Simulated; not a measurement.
Polarisability of the thorium ion Th3+, [Rn] 5f1, at imaginary frequency. All-electron calculation, scalar-relativistic Kohn-Sham, LB94 model potential, spin-polarised, spherical densities, finite nucleus; open shells are filled with parallel spins first (spin-orbit coupling, left out, can overturn this in heavy ions); Fermi nuclear charge, rms radius 5.7848 fm. Program: a radial shooting solver on a logarithmic mesh with Libxc functionals. Response by self-consistent Sternheimer equations with the Hartree and adiabatic LDA kernel, the relativistic mass of each level held fixed and spin-orbit coupling left out.

| w (hartree) | alpha1(iw) (bohr^3) |
|---|---|
| 0.00266 | 12.27 |
| 0.0143 | 12.18 |
| 0.0360 | 11.77 |
| 0.0697 | 10.98 |
| 0.118 | 10.18 |
| 0.186 | 9.567 |
| 0.280 | 8.984 |
| 0.413 | 8.215 |
| 0.605 | 7.082 |
| 0.892 | 5.544 |
| 1.35 | 3.818 |
| 2.12 | 2.278 |
| 3.59 | 1.153 |
| 6.94 | 0.4435 |
| 17.5 | 0.1037 |

Static values: alpha1 = 12.28 bohr^3 (1.819 angstrom^3; uncoupled 24.03). C6 = 81.37, triple-dipole C9 = 600.7 atomic units. One-pole (London) frequency 4 C6 / (3 alpha1^2) = 0.720 hartree, against 1.102 for minus the highest occupied eigenvalue.

Time and hardware: the run behind this took 1.5 s of wall time on one thread (processor not recorded).
